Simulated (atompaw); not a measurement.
# PBEsol PAW (atompaw) dataset for V, scalar-relativistic all-electron reference.

The input file (atompaw 4.2.0.5):

```
V 23
GGA-PBESOL scalarrelativistic loggrid 1500 logderivrange -8 5 326
4 4 3 0 0 0
4 0 1
4 1 0
3 2 3
0 0 0
c
c
v
v
c
v
v
v
2
2.00 1.90 1.60 1.05
n
n
y
-0.5
n
custom rrkj gramschmidtortho sinc
bessel
1.05
1.65
1.10
1.75
2.00
2.00
PWSCFOUT
UPFDX 0.0125d0 UPFXMIN -7.d0 UPFZMESH 23.d0
END
```

Command:

```bash
atompaw < V.input > V.log
```

The program printed (summary file):

```
Completed calculations for V (AE)

 Exchange-correlation type: GGA, Perdew-Burke-Ernzerhof modified (PBEsol)

 Radial integration grid is logarithmic
 r0 =   3.5730895E-04 h =   8.2181060E-03   n =      1500 rmax =   8.0000000E+01

 Scalar relativistic calculation

 AEatom converged in  29 iterations
   nz     =  23.00
   delta  =       3.641929464115E-16

 All Electron Orbital energies:
  n  l      occupancy      energy
  1  0      2.0000000E+00 -3.9439927E+02
  2  0      2.0000000E+00 -4.4791237E+01
  3  0      2.0000000E+00 -5.7066018E+00
  4  0      1.0000000E+00 -8.0132466E-01
  2  1      6.0000000E+00 -3.7508627E+01
  3  1      6.0000000E+00 -3.7898790E+00
  4  1      0.0000000E+00 -5.0032028E-01
  3  2      3.0000000E+00 -9.3010298E-01

 Total energy
   Total                    :    -1895.40076904714533

 ---
 Completed calculations for V (SC)

 Exchange-correlation type: GGA, Perdew-Burke-Ernzerhof modified (PBEsol)

 Radial integration grid is logarithmic
 r0 =   3.5730895E-04 h =   8.2181060E-03   n =      1500 rmax =   8.0000000E+01

 Scalar relativistic calculation

 SCatom converged in   2 iterations
   nz     =  23.00
   delta  =       6.678526284957E-17

 Valence Electron Orbital energies:
  n  l      occupancy      energy
   3  0      2.0000000E+00 -5.7066018E+00
   4  0      1.0000000E+00 -8.0132466E-01
   3  1      6.0000000E+00 -3.7898790E+00
   4  1      0.0000000E+00 -5.0032028E-01
   3  2      3.0000000E+00 -9.3010298E-01

 Total energy
   Total                    :    -1895.40076904787861
   Valence                  :     -210.77230372488430

 PAW parameters:
       lmax =            2
         rc =    2.0140391602612802
        irc =         1052
   rc_shape =    1.9014276358862068
    rc_vloc =    1.5999771827170324
    rc_core =    1.0520595197021556
   Vloc: truncated form - Vps(r)=A.sin(qr)/r for r<rc
   Projector type: RRKJ pseudization + Gram-Schmidt ortho.
   Sinc^2 compensation charge shape zeroed at   1.9014E+00

 Number of basis functions     6
 No.   n  nodes  l      Energy         Cp coeff         Occ
  1    3    2    0   -0.5706602E+01  0.1000000E+01  0.2000000E+01
  2    4    3    0   -0.8013247E+00  0.7973701E+00  0.1000000E+01
  3    3    1    1   -0.3789879E+01  0.1000000E+01  0.6000000E+01
  4    4    2    1   -0.5003203E+00  0.2440705E+00  0.0000000E+00
  5    3    0    2   -0.9301030E+00  0.1000000E+01  0.3000000E+01
  6  999    1    2   -0.5000000E+00  0.1210543E-01  0.0000000E+00

 Eigenvalues of overlap operator (in the basis of projectors):
    1        5.67589591E-02
    2        1.13342126E-01
    3        1.27265850E-01
    4        8.27505056E+00
    5        1.23424201E+01
    6        1.24761509E+01

 Orbital leakage outside PAW augmentation regions
   orb  is_core?  %out_of_sphere
   1 0    T           0.00
   2 0    T           0.00
   3 0    F           1.01
   4 0    F          84.79
   2 1    T           0.00
   3 1    F           2.47
   4 1    F          93.11
   3 2    F          17.52

 Summary of PAW energies
   Total valence energy     :   -210.76773436499874
   Smooth energy            :     47.64011462997687
   One center               :   -258.40784899497561
   Smooth kinetic           :     54.73272498355063
   Vloc energy              :      4.96372806583101
   Smooth exch-corr         :    -16.69724786946480
   One-center xc            :    -71.10308457118839
```

The run took about 2.8 s on one core of a shared server CPU.
